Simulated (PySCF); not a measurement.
Several molecules and their computed UV-vis stick spectra, shuffled. Method: PySCF, TDDFT CAM-B3LYP/def2-SVPD, vertical, gas phase, core orbitals frozen in the response. Geometries: GFN2-xTB; one conformer of each isolated species. Triplets are in the Tamm–Dancoff approximation.

A. `FC(F)C(F)F`
B. `C=C(C=O)[SiH2]S`
C. `N#C/C(=C/F)OC=O`
D. `O=C=PCC(F)(F)F`
E. `C#C[Si@H](F)S[SiH2]F`

Lowest singlet levels (six at most, fewer where fewer were computed) with oscillator strengths:

1. 319 nm (f 0.001); 244 nm (f 0.002); 206 nm (f 0.000); 203 nm (f 0.014); 198 nm (f 0.285); 191 nm (f 0.027); T1 3.36 eV
2. 130 nm (f 0.001); 127 nm (f 0.060); 125 nm (f 0.000); 117 nm (f 0.115); 110 nm (f 0.000); 108 nm (f 0.000); T1 9.05 eV
3. 220 nm (f 0.002); 204 nm (f 0.386); 202 nm (f 0.008); 189 nm (f 0.001); 179 nm (f 0.016); 166 nm (f 0.006); T1 3.53 eV
4. 214 nm (f 0.008); 205 nm (f 0.013); 202 nm (f 0.010); 197 nm (f 0.014); 186 nm (f 0.014); 178 nm (f 0.014); T1 4.90 eV
5. 441 nm (f 0.001); 243 nm (f 0.020); 198 nm (f 0.025); 191 nm (f 0.008); 181 nm (f 0.052); 177 nm (f 0.410); T1 2.46 eV

Question: Match each spectrum to its molecule.

Answer: 1 = B, 2 = A, 3 = C, 4 = E, 5 = D.
- A: S1 at 9.55 eV, HOMO→LUMO+2 (88%), HOMO→LUMO+8 (10%); Löwdin shares by element: HOMO carbon 36%, fluorine 26% or more (atoms not listed hold the other 38%); LUMO carbon 48%, hydrogen 20% (atoms not listed hold the other 32%); HOMO -11.62 and LUMO 1.44 eV; point group C2h, 3 of its 6 listed states under f = 0.0005.
- B: S1 at 3.88 eV, HOMO-1→LUMO (91%); Löwdin shares by element: HOMO sulfur 76%, silicon 10%, hydrogen 7% or more; LUMO carbon 66%, oxygen 21%; HOMO -8.68 and LUMO -1.17 eV; point group Cs, 1 of its 6 listed states under f = 0.0005.
- C: S1 at 5.62 eV, HOMO-1→LUMO (55%), HOMO-1→LUMO+1 (34%); Löwdin shares by element: HOMO carbon 45% or more, nitrogen 15%, oxygen 12% or more (atoms not listed hold the other 27%); LUMO carbon 56% or more, nitrogen 11% (atoms not listed hold the other 33%); HOMO -9.50 and LUMO -0.83 eV.
- D: S1 at 2.81 eV, HOMO→LUMO (99%); Löwdin shares by element: HOMO phosphorus 47%, carbon 32% or more, oxygen 16%; LUMO carbon 47% or more, oxygen 27%, phosphorus 21%; HOMO -8.35 and LUMO -1.20 eV.
- E: S1 at 5.79 eV, HOMO→LUMO (36%), HOMO-1→LUMO (31%); Löwdin shares by element: HOMO sulfur 70%, silicon 13%, carbon 6% or more; LUMO silicon 35%, carbon 31% (atoms not listed hold the other 34%); HOMO -9.30 and LUMO -0.09 eV.

Time and hardware: 5 timed runs behind this (TDDFT CAM-B3LYP/def2-SVPD; inputs of 8 to 12 atoms) needed 17 to 94 s of wall time each (median 56 s), on one thread of various Arm Neoverse and Intel Xeon processors (where recorded). Some hosts were shared with other jobs, which can slow a run.
